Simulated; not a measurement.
Reaction (ligand exchange at the Si–C bond): `C[SiH](Cl)CN` + CH₃OH → `CO[SiH](C)Cl` + CH₃NH₂

Calculated with an electronic-structure code (gas phase, PBE0-D4/def2-TZVP geometries, no zero-point term in ΔE). CCSD(T)/CBS is the MP2 limit (def2-TZVPP, def2-QZVPP) plus CCSD(T) − MP2 in def2-TZVPP, frozen cores. This one scheme is used for every species. Functionals use def2-TZVPP. B3LYP here is the variant with VWN-RPA as its local correlation; programs differ in this. Each species was taken in one conformer, which may not be the lowest.

`C[SiH](Cl)CN`:

Cartesian coordinates in Å:
```
C 1.864 0.583 -0.754
Si 0.033 0.263 -0.748
Cl -0.357 -1.387 -1.945
C -0.602 -0.144 0.966
N -2.013 -0.496 0.932
H 2.218 0.783 -1.767
H 2.099 1.453 -0.133
H 2.413 -0.277 -0.364
H -0.719 1.395 -1.340
H 0.060 -0.903 1.417
H -0.474 0.769 1.562
H -2.352 -0.750 1.851
H -2.170 -1.288 0.322
```

CH₃OH:

Z-matrix (Å, degrees):
```
C
O 1 1.409
H 1 1.097 2 112.4
H 1 1.090 2 107.0 3 -118.5
H 1 1.097 2 112.4 3 123.0
H 2 0.959 1 108.5 3 -61.6
```

`CO[SiH](C)Cl`:

Cartesian coordinates in Å:
```
C -1.900 -0.114 0.001
O -0.825 -0.952 -0.359
Si 0.718 -0.776 0.136
C 1.471 0.836 -0.385
Cl 0.791 -0.856 2.201
H -2.048 -0.105 1.085
H -1.740 0.914 -0.342
H -2.803 -0.501 -0.473
H 1.442 -1.951 -0.386
H 0.936 1.682 0.053
H 1.446 0.933 -1.473
H 2.511 0.890 -0.056
```

CH₃NH₂:

Cartesian coordinates in Å:
```
C 0.219 -0.073 -0.519
N -0.332 0.430 0.728
H 0.327 -1.166 -0.580
H 1.205 0.368 -0.684
H -0.415 0.246 -1.350
H 0.247 0.154 1.510
H -1.251 0.041 0.894
```

```json
{"level": "r2SCAN-D4", "ΔE (eV)": "-1.18"}
{"level": "B3LYP-D4", "ΔE (eV)": "-1.20"}
{"level": "ωB97X-V", "ΔE (eV)": "-1.16"}
{"level": "B2PLYP", "ΔE (eV)": "-1.22"}
{"level": "HF/def2-TZVPP", "ΔE (eV)": "-1.34"}
{"level": "MP2/def2-TZVPP", "ΔE (eV)": "-1.19"}
{"level": "HF/def2-QZVPP", "ΔE (eV)": "-1.36"}
{"level": "HF/CBS(def2)", "ΔE (eV)": "-1.36"}
```

(1) What does CCSD(T)/CBS give? (Estimate.)

Largest T1 diagnostic among the species: 0.010.

Answers

(1) The program gave: -1.17 eV. The listed levels differ from it by -0.01, -0.03, 0.01, -0.05, -0.17, -0.02, -0.19, -0.19 eV.

From PBE to PBE0 (25 % exact exchange), in def2-TZVPP and without D4, ΔE moves by −0.03 eV. In def2-TZVPP, CCSD(T) changes the Hartree–Fock value by +0.17 eV (the triples alone add +0.02 eV) and MP2 changes it by +0.15 eV.

CCSD(T)/CBS has its own doubt, a few kJ/mol and more with outer-core shells, so smaller differences from it don't rank the levels.

Wall-clock times of runs on species here (6 to 13 atoms): PBE0-D4/def2-TZVPP single point (4 runs), 1.1 to 3.3 s each on 2 to 4 threads; r2SCAN-D4/def2-TZVPP single point (4 runs), 1.9 to 5 s each on 2 to 4 threads; wB97X-V/def2-TZVPP single point (4 runs), 3.2 to 8.5 s each on 2 to 4 threads; PBE0-D4/def2-TZVP relaxation (4 runs), 4.4 to 26 s each on 2 to 4 threads; PBE0-D4/def2-TZVP vibrational analysis (3 runs), 25 to 77 s each on 2 to 4 threads; CCSD(T)/def2-QZVPP single point, 87 s on 2 threads. The processor was Arm Neoverse V2 (where recorded). Some hosts were shared, and the program was a development build.
